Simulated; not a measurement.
All-electron atom: the radium ion Ra1.625+ in [Rn] 7s(up 0.375, down 0) (fractional occupations, a model configuration).

Calculated with a radial shooting solver on a logarithmic mesh with Libxc functionals: scalar-relativistic Kohn-Sham, BLYP, spin-polarised, spherical densities, finite nucleus; Fermi nuclear charge, rms radius 5.7211 fm.

Energy parts (Ry):
| part | energy |
|---|---|
| total | -49927.4366 |
| kinetic | 57659.2747 |
| electron-nucleus | -125452.1552 |
| Hartree | 18739.5145 |
| exchange-correlation | -874.0706 |

Orbitals (lengths in bohr, moments of r in powers of bohr; r(max) is where P^2 peaks):
| orbital | occ. | eigenvalue (Ry) | <1/r> | <r^2> | r(max) |
|---|---|---|---|---|---|
| 1s up | 1 | -7654.059 | 113.5 | 0.0002963 | 0.008785 |
| 1s down | 1 | -7654.059 | 113.5 | 0.0002963 | 0.008785 |
| 2s up | 1 | -1407.411 | 26.72 | 0.004453 | 0.05166 |
| 2s down | 1 | -1407.411 | 26.72 | 0.004453 | 0.05166 |
| 2p up | 3 | -1186.687 | 22.83 | 0.003896 | 0.04363 |
| 2p down | 3 | -1186.687 | 22.83 | 0.003896 | 0.04363 |
| 3s up | 1 | -349.6490 | 9.882 | 0.02853 | 0.1459 |
| 3s down | 1 | -349.6488 | 9.882 | 0.02853 | 0.1459 |
| 3p up | 3 | -287.6076 | 8.774 | 0.03012 | 0.1476 |
| 3p down | 3 | -287.6075 | 8.774 | 0.03012 | 0.1476 |
| 3d up | 5 | -229.8924 | 8.181 | 0.02501 | 0.1204 |
| 3d down | 5 | -229.8923 | 8.181 | 0.02501 | 0.1204 |
| 4s up | 1 | -86.28822 | 4.293 | 0.1334 | 0.3259 |
| 4s down | 1 | -86.28803 | 4.293 | 0.1334 | 0.3259 |
| 4p up | 3 | -65.97819 | 3.815 | 0.1544 | 0.3463 |
| 4p down | 3 | -65.97798 | 3.815 | 0.1544 | 0.3463 |
| 4d up | 5 | -44.23469 | 3.443 | 0.1700 | 0.3502 |
| 4d down | 5 | -44.23445 | 3.443 | 0.1700 | 0.3502 |
| 4f up | 7 | -20.73192 | 3.087 | 0.1772 | 0.3079 |
| 4f down | 7 | -20.73167 | 3.087 | 0.1772 | 0.3079 |
| 5s up | 1 | -18.50355 | 1.892 | 0.5983 | 0.6886 |
| 5s down | 1 | -18.50312 | 1.892 | 0.5983 | 0.6886 |
| 5p up | 3 | -12.43288 | 1.634 | 0.7651 | 0.7650 |
| 5p down | 3 | -12.43234 | 1.634 | 0.7651 | 0.7650 |
| 5d up | 5 | -5.78662 | 1.322 | 1.130 | 0.8812 |
| 5d down | 5 | -5.78572 | 1.322 | 1.130 | 0.8812 |
| 6s up | 1 | -3.26692 | 0.7810 | 3.120 | 1.516 |
| 6s down | 1 | -3.26514 | 0.7812 | 3.117 | 1.516 |
| 6p up | 3 | -1.90771 | 0.6172 | 4.854 | 1.828 |
| 6p down | 3 | -1.90423 | 0.6181 | 4.837 | 1.827 |
| 7s up | 0.375 | -0.80180 | 0.3087 | 18.41 | 3.701 |
| 7s down | 0 | -0.79165 | 0.3080 | 18.46 | 3.709 |

The highest occupied level is 7s up at -10.909 eV. The density falls to 0.001 e/bohr^3 at r = 4.24 bohr.

The run behind this took 0.42 s (wall time) on one thread (processor not recorded).
